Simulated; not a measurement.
Reactions of C2H5BS (`BSC=C`).

Calculated with an electronic-structure code (gas phase, PBE0-D4/def2-TZVP geometries, no zero-point term in ΔE). CBS: MP2 limit from def2 TZ/QZ plus the TZ coupled-cluster correction, frozen cores. This one scheme is used for every species. Functionals use def2-TZVPP. For Se outer-core shells are correlated without core-valence functions, which leaves a few kJ/mol of doubt a bond. Scalar relativity is left out up to krypton. One conformer a species, not always the lowest.

```
                                         reaction  B2PLYP (kJ/mol)  CCSD(T)/CBS(def2) (kJ/mol)
            `BSC=C` + `CNCN` → `BN(C)CN` + `C=CS`              -48                         -48
`BSC=C` + `[CH3][AlH2]` → `B[CH2][AlH2]` + `C=CS`               70                          68
          `BSC=C` + `CC(N)F` → `BNC(C)F` + `C=CS`              -32                         -30
  `BSC=C` + `C1N[SiH2]1` → `BN1C[SiH2]1` + `C=CS`              -38                         -34
              `BSC=C` + `O=CO` → `C=COC=O` + `BS`               44                          46
  `BSC=C` + `C=C[SiH3]` → `B/C=C/[SiH3]` + `C=CS`               87                          88
         `BSC=C` + `CC[SeH]` → `B[Se]CC` + `C=CS`               11                           7
```

Largest T1 diagnostic: 0.016, for `O=CO`.

Wall-clock times of runs on species here (5 to 14 atoms): PBE0-D4/def2-TZVPP single point (17 runs), 0.55 to 4.2 s each; PBE0-D4/def2-TZVP vibrational analysis (15 runs), 8 s to 3.2 min each. They ran on 2 to 4 threads of various AMD EPYC, Arm Neoverse and Intel Xeon processors (where recorded). Some hosts were shared, so the times are rough. The program was a development build.
